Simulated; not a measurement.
## Nudged elastic band run: Al2H8N2Si

The input (input.yaml):

```yaml
crystal:
  periodic: [false, false, false]
  atoms:
    - { symbol: "N", position_ang: [-2.373959, 0.565828, -1.296552] }
    - { symbol: Al, position_ang: [-1.74377, -0.046246, 0.270999] }
    - { symbol: Si, position_ang: [0.626867, -0.748724, 0.391216] }
    - { symbol: "N", position_ang: [1.464618, -1.004996, -1.170211] }
    - { symbol: Al, position_ang: [1.940396, 0.784738, 1.795471] }
    - { symbol: H, position_ang: [-3.327028, 0.885497, -1.455835] }
    - { symbol: H, position_ang: [-1.850128, 0.623312, -2.166311] }
    - { symbol: H, position_ang: [-2.785944, -0.020136, 1.479084] }
    - { symbol: H, position_ang: [0.638456, -2.071074, 1.119816] }
    - { symbol: H, position_ang: [0.923644, -1.50076, -1.879909] }
    - { symbol: H, position_ang: [1.81787, -0.150713, -1.601791] }
    - { symbol: H, position_ang: [3.070222, 1.731207, 1.175289] }
    - { symbol: H, position_ang: [1.619357, 0.917269, 3.353634] }
basis:
  gaussian: { orbitals: cc-pVDZ }
hamiltonian:
  xc: b3lyp
neb:
  order_check: false
  images: 7
  f_tol: 0.05
  max_iterations: 36
  final_atoms:
    - { symbol: "N", position_ang: [-1.59798153, 0.37914111, -1.2833196] }
    - { symbol: Al, position_ang: [-1.58170822, 0.10969175, 0.5817811] }
    - { symbol: Si, position_ang: [0.29708516, -1.35942255, 0.98180559] }
    - { symbol: "N", position_ang: [0.93546587, -0.91263773, -0.93351928] }
    - { symbol: Al, position_ang: [1.53084419, 0.46291009, 1.96919562] }
    - { symbol: H, position_ang: [-2.05439459, -0.35780232, -1.82908689] }
    - { symbol: H, position_ang: [-1.98521531, 1.25628635, -1.63985049] }
    - { symbol: H, position_ang: [-2.7198981, 0.79767782, 1.46952624] }
    - { symbol: H, position_ang: [1.81010866, -0.37710947, -0.94938928] }
    - { symbol: H, position_ang: [1.08225118, -1.75401421, -1.49603609] }
    - { symbol: H, position_ang: [0.17592715, -0.33334518, -1.37717658] }
    - { symbol: H, position_ang: [2.66078646, 1.12877103, 1.02308775] }
    - { symbol: H, position_ang: [1.46733009, 0.9250553, 3.49788191] }
  initial_path:
    images:
      - { positions_ang: [[-2.373959, 0.565828, -1.296552], [-1.74377, -0.046246, 0.270999], [0.626867, -0.748724, 0.391216], [1.464618, -1.004996, -1.170211], [1.940396, 0.784738, 1.795471], [-3.327028, 0.885497, -1.455835], [-1.850128, 0.623312, -2.166311], [-2.785944, -0.020136, 1.479084], [0.638456, -2.071074, 1.119816], [0.923644, -1.50076, -1.879909], [1.81787, -0.150713, -1.601791], [3.070222, 1.731207, 1.175289], [1.619357, 0.917269, 3.353634]] }
      - { positions_ang: [[-2.33978001, 0.67891333, -1.17311811], [-1.750004, -0.13549012, 0.27579496], [0.59311473, -0.78553461, 0.43096926], [1.42916601, -1.07556782, -1.13332271], [1.85548371, 0.83623243, 1.70885834], [-2.96401443, 0.88863629, -1.53346023], [-1.83228611, 0.9456399, -1.73344008], [-2.79794111, -0.32999494, 1.36690308], [0.84031687, -1.98892879, 0.89242258], [0.87135367, -1.65159241, -1.75466515], [1.62499421, -0.23373698, -1.60932818], [3.09937821, 1.54195711, 1.32508839], [1.39081923, 1.27466861, 2.95219784]] }
      - { positions_ang: [[-2.30560101, 0.79199865, -1.04968422], [-1.75623799, -0.22473424, 0.28059092], [0.55936247, -0.82234521, 0.47072252], [1.39371402, -1.14613964, -1.09643442], [1.77057143, 0.88772686, 1.62224568], [-2.60100086, 0.89177558, -1.61108546], [-1.81444423, 1.2679678, -1.30056916], [-2.80993823, -0.63985388, 1.25472217], [1.04217774, -1.90678358, 0.66502916], [0.81906335, -1.80242483, -1.6294213], [1.43211842, -0.31676096, -1.61686536], [3.12853443, 1.35270722, 1.47488777], [1.16228147, 1.63206822, 2.55076169]] }
      - { positions_ang: [[-2.27142202, 0.90508398, -0.92625034], [-1.76247199, -0.31397836, 0.28538689], [0.5256102, -0.85915582, 0.51047578], [1.35826203, -1.21671145, -1.05954613], [1.68565914, 0.9392213, 1.53563302], [-2.23798729, 0.89491487, -1.68871069], [-1.79660234, 1.5902957, -0.86769825], [-2.82193534, -0.94971282, 1.14254125], [1.24403862, -1.82463837, 0.43763575], [0.76677302, -1.95325724, -1.50417746], [1.23924262, -0.39978493, -1.62440254], [3.15769064, 1.16345732, 1.62468716], [0.9337437, 1.98946784, 2.14932553]] }
      - { positions_ang: [[-2.23724302, 1.0181693, -0.80281645], [-1.76870598, -0.40322248, 0.29018285], [0.49185793, -0.89596643, 0.55022904], [1.32281004, -1.28728327, -1.02265783], [1.60074685, 0.99071573, 1.44902036], [-1.87497372, 0.89805416, -1.76633591], [-1.77876046, 1.9126236, -0.43482733], [-2.83393245, -1.25957176, 1.03036034], [1.44589949, -1.74249316, 0.21024233], [0.71448269, -2.10408965, -1.37893361], [1.04636683, -0.48280891, -1.63193972], [3.18684685, 0.97420743, 1.77448655], [0.70520594, 2.34686745, 1.74788938]] }
      - { positions_ang: [[-2.07742765, 0.85841226, -0.92294224], [-1.72195654, -0.27499392, 0.36308241], [0.44316474, -1.01183046, 0.65812318], [1.225974, -1.19362189, -1.0003732], [1.58327119, 0.85876432, 1.57906418], [-1.91982894, 0.58409004, -1.78202366], [-1.83037417, 1.74853929, -0.73608312], [-2.80542387, -0.74525937, 1.14015181], [1.53695178, -1.40114724, -0.07966557], [0.80642482, -2.01657079, -1.40820923], [0.82875691, -0.44544298, -1.56824893], [3.05533176, 1.01284833, 1.58663685], [0.89573697, 1.99141441, 2.18538751]] }
      - { positions_ang: [[-1.91761228, 0.69865521, -1.04306802], [-1.6752071, -0.14676536, 0.43598197], [0.39447154, -1.12769449, 0.76601732], [1.12913796, -1.0999605, -0.97808856], [1.56579552, 0.72681291, 1.70910799], [-1.96468415, 0.27012592, -1.7977114], [-1.88198789, 1.58445498, -1.03733891], [-2.77691528, -0.23094697, 1.24994329], [1.62800407, -1.05980132, -0.36957348], [0.89836694, -1.92905193, -1.43748485], [0.61114699, -0.40807705, -1.50455815], [2.92381666, 1.05148923, 1.39878715], [1.08626801, 1.63596137, 2.62288565]] }
      - { positions_ang: [[-1.7577969, 0.53889816, -1.16319381], [-1.62845766, -0.0185368, 0.50888153], [0.34577835, -1.24355852, 0.87391145], [1.03230191, -1.00629912, -0.95580392], [1.54831985, 0.5948615, 1.83915181], [-2.00953937, -0.0438382, -1.81339914], [-1.9336016, 1.42037066, -1.3385947], [-2.74840669, 0.28336542, 1.35973477], [1.71905637, -0.71845539, -0.65948138], [0.99030906, -1.84153307, -1.46676047], [0.39353707, -0.37071111, -1.44086736], [2.79230156, 1.09013013, 1.21093745], [1.27679905, 1.28050834, 3.06038378]] }
      - { positions_ang: [[-1.59798153, 0.37914111, -1.2833196], [-1.58170822, 0.10969175, 0.5817811], [0.29708516, -1.35942255, 0.98180559], [0.93546587, -0.91263773, -0.93351928], [1.53084419, 0.46291009, 1.96919562], [-2.05439459, -0.35780232, -1.82908689], [-1.98521531, 1.25628635, -1.63985049], [-2.7198981, 0.79767782, 1.46952624], [1.81010866, -0.37710947, -0.94938928], [1.08225118, -1.75401421, -1.49603609], [0.17592715, -0.33334518, -1.37717658], [2.66078646, 1.12877103, 1.02308775], [1.46733009, 0.9250553, 3.49788191]] }
```

Run as:

```bash
$ dft run input.yaml --threads 2 --pin off --max-ram 3072MiB --backend cpu --events-out ev --progress --plain --runs-dir out
```

Output, in part (warnings, iteration lines):

```
NEB end point (image 0): max|allowed force component| = 1.449e-2 eV/Å (the criterion of neb.relax_end_points is 1.000e-2)
NEB end point (image 8): max|allowed force component| = 1.453e-2 eV/Å (the criterion of neb.relax_end_points is 1.000e-2)
NEB iter   1: max|band force component| = 6.518e1 eV/Å  barrier→ = 15.9464 eV  barrier← = 15.4541 eV  Δτ_max = 0.2000 Å  (249 SCF iters)
NEB iter   2: max|band force component| = 2.325e1 eV/Å  barrier→ = 6.1368 eV  barrier← = 5.6445 eV  Δτ_max = 0.1983 Å  (218 SCF iters)
NEB iter   3: max|band force component| = 6.792e0 eV/Å  barrier→ = 2.6265 eV  barrier← = 2.1342 eV  Δτ_max = 0.2000 Å  (201 SCF iters)
NEB iter   4: max|band force component| = 3.544e0 eV/Å  barrier→ = 1.9980 eV  barrier← = 1.5057 eV  Δτ_max = 0.2000 Å  (204 SCF iters)
NEB iter   5: max|band force component| = 9.894e-1 eV/Å  barrier→ = 1.6578 eV  barrier← = 1.1655 eV  Δτ_max = 0.2000 Å  (202 SCF iters)
NEB iter   6: max|band force component| = 2.506e0 eV/Å  barrier→ = 1.5039 eV  barrier← = 1.0116 eV  Δτ_max = 0.1007 Å  (204 SCF iters)
NEB iter   7: max|band force component| = 1.722e0 eV/Å  barrier→ = 1.3359 eV  barrier← = 0.8436 eV  Δτ_max = 0.1004 Å  (203 SCF iters)
NEB iter   8: max|band force component| = 7.636e-1 eV/Å  barrier→ = 1.2274 eV  barrier← = 0.7351 eV  Δτ_max = 0.2000 Å  (203 SCF iters)
NEB iter   9: max|band force component| = 4.786e-1 eV/Å  barrier→ = 1.0210 eV  barrier← = 0.5287 eV  CI = image 5  Δτ_max = 0.2000 Å  (201 SCF iters)
NEB iter  10: max|band force component| = 8.834e-1 eV/Å  barrier→ = 1.0532 eV  barrier← = 0.5609 eV  CI = image 5  Δτ_max = 0.1006 Å  (197 SCF iters)
NEB iter  11: max|band force component| = 8.663e-1 eV/Å  barrier→ = 1.0839 eV  barrier← = 0.5916 eV  CI = image 5  Δτ_max = 0.2000 Å  (199 SCF iters)
NEB iter  12: max|band force component| = 8.958e-1 eV/Å  barrier→ = 1.1911 eV  barrier← = 0.6988 eV  CI = image 5  Δτ_max = 0.1981 Å  (198 SCF iters)
NEB iter  13: max|band force component| = 1.267e0 eV/Å  barrier→ = 1.3957 eV  barrier← = 0.9034 eV  CI = image 5  Δτ_max = 0.1998 Å  (200 SCF iters)
NEB iter  14: max|band force component| = 2.096e0 eV/Å  barrier→ = 1.7943 eV  barrier← = 1.3021 eV  CI = image 5  Δτ_max = 0.1995 Å  (199 SCF iters)
NEB iter  15: max|band force component| = 2.448e0 eV/Å  barrier→ = 2.2243 eV  barrier← = 1.7321 eV  CI = image 5  Δτ_max = 0.1999 Å  (199 SCF iters)
NEB iter  16: max|band force component| = 1.787e0 eV/Å  barrier→ = 2.5086 eV  barrier← = 2.0163 eV  CI = image 5  Δτ_max = 0.2000 Å  (199 SCF iters)
NEB iter  17: max|band force component| = 1.265e0 eV/Å  barrier→ = 2.6058 eV  barrier← = 2.1135 eV  CI = image 5  Δτ_max = 0.2000 Å  (201 SCF iters)
NEB iter  18: max|band force component| = 9.597e-1 eV/Å  barrier→ = 2.5474 eV  barrier← = 2.0551 eV  CI = image 5  Δτ_max = 0.1002 Å  (200 SCF iters)
NEB iter  19: max|band force component| = 4.662e-1 eV/Å  barrier→ = 2.4867 eV  barrier← = 1.9944 eV  CI = image 5  Δτ_max = 0.1994 Å  (203 SCF iters)
NEB iter  20: max|band force component| = 2.074e-1 eV/Å  barrier→ = 2.4355 eV  barrier← = 1.9432 eV  CI = image 5  Δτ_max = 0.1939 Å  (202 SCF iters)
NEB iter  21: max|band force component| = 1.491e-1 eV/Å  barrier→ = 2.4153 eV  barrier← = 1.9230 eV  CI = image 5  Δτ_max = 0.1330 Å  (195 SCF iters)
NEB iter  22: max|band force component| = 1.568e-1 eV/Å  barrier→ = 2.4072 eV  barrier← = 1.9149 eV  CI = image 5  Δτ_max = 0.0664 Å  (197 SCF iters)
NEB iter  23: max|band force component| = 1.399e-1 eV/Å  barrier→ = 2.4027 eV  barrier← = 1.9104 eV  CI = image 5  Δτ_max = 0.0665 Å  (199 SCF iters)
NEB iter  24: max|band force component| = 1.191e-1 eV/Å  barrier→ = 2.3986 eV  barrier← = 1.9063 eV  CI = image 5  Δτ_max = 0.0665 Å  (205 SCF iters)
NEB iter  25: max|band force component| = 1.387e-1 eV/Å  barrier→ = 2.3954 eV  barrier← = 1.9031 eV  CI = image 5  Δτ_max = 0.0332 Å  (199 SCF iters)
NEB iter  26: max|band force component| = 1.036e-1 eV/Å  barrier→ = 2.3938 eV  barrier← = 1.9016 eV  CI = image 5  Δτ_max = 0.0332 Å  (196 SCF iters)
NEB iter  27: max|band force component| = 6.524e-2 eV/Å  barrier→ = 2.3924 eV  barrier← = 1.9001 eV  CI = image 5  Δτ_max = 0.0332 Å  (196 SCF iters)
NEB iter  28: max|band force component| = 1.096e-1 eV/Å  barrier→ = 2.3912 eV  barrier← = 1.8989 eV  CI = image 5  Δτ_max = 0.0166 Å  (198 SCF iters)
NEB iter  29: max|band force component| = 7.389e-2 eV/Å  barrier→ = 2.3905 eV  barrier← = 1.8982 eV  CI = image 5  Δτ_max = 0.0332 Å  (170 SCF iters)
NEB iter  30: max|band force component| = 7.498e-2 eV/Å  barrier→ = 2.3894 eV  barrier← = 1.8971 eV  CI = image 5  Δτ_max = 0.0332 Å  (191 SCF iters)
NEB iter  31: max|band force component| = 7.283e-2 eV/Å  barrier→ = 2.3883 eV  barrier← = 1.8960 eV  CI = image 5  Δτ_max = 0.0333 Å  (185 SCF iters)
NEB iter  32: max|band force component| = 7.626e-2 eV/Å  barrier→ = 2.3873 eV  barrier← = 1.8950 eV  CI = image 5  Δτ_max = 0.0332 Å  (184 SCF iters)
NEB iter  33: max|band force component| = 8.789e-2 eV/Å  barrier→ = 2.3863 eV  barrier← = 1.8940 eV  CI = image 5  Δτ_max = 0.0667 Å  (182 SCF iters)
NEB iter  34: max|band force component| = 8.649e-2 eV/Å  barrier→ = 2.3845 eV  barrier← = 1.8923 eV  CI = image 5  Δτ_max = 0.0666 Å  (198 SCF iters)
NEB iter  35: max|band force component| = 1.381e-1 eV/Å  barrier→ = 2.3829 eV  barrier← = 1.8906 eV  CI = image 5  Δτ_max = 0.0667 Å  (199 SCF iters)
NEB iter  36: max|band force component| = 1.235e-1 eV/Å  barrier→ = 2.3816 eV  barrier← = 1.8893 eV  CI = image 5  Δτ_max = 0.0666 Å  (197 SCF iters)
Error: NEB band did not converge after 36 iterations: max|band force component| = 1.24e-1 eV/Å (threshold 5.0e-2); raise `neb.max_iterations` in a new run, which can start from the last band evaluated (`neb.initial_path`, with `crystal.atoms` and `neb.final_atoms` set to its first and last images), …
```

It did not converge within its limit. The band didn't meet its force threshold, so its energies are provisional: the largest band force was still 0.12 eV/Å, and over the last iterations the top stayed at 2.38 eV. Neighbouring images lie up to 2.1 Å apart, so the band is torn or far too coarse. Inner images lie below an end point, which means an intermediate or an end that isn't the lowest structure nearby. The orbitals stay closed-shell, which can raise the energy where a bond breaks towards radicals; this wasn't checked here.

Final band (atoms are numbered from 1 in the order of the input):

| image | path coordinate (Å) | energy (eV) | Si3–H9 (Å) | N4–H9 (Å) |
| --- | --- | --- | --- | --- |
| 0 | 0.00 | 0.00 | 1.51 | 2.66 |
| 1 | 2.12 | 0.02 | 1.51 | 2.66 |
| 2 | 4.24 | 0.20 | 1.51 | 2.63 |
| 3 | 6.37 | 0.09 | 1.51 | 2.64 |
| 4 | 8.51 | -0.04 | 1.52 | 2.80 |
| 5 | 10.64 | 2.38 | 1.62 | 1.45 |
| 6 | 12.56 | 0.58 | 2.60 | 1.02 |
| 7 | 14.47 | 0.58 | 2.65 | 1.02 |
| 8 | 16.38 | 0.49 | 2.64 | 1.03 |

The run took 16 min on 2 threads of Intel(R) Xeon(R) 6975P-C (Granite Rapids), with other jobs on the host, peak memory 0.36 GiB.
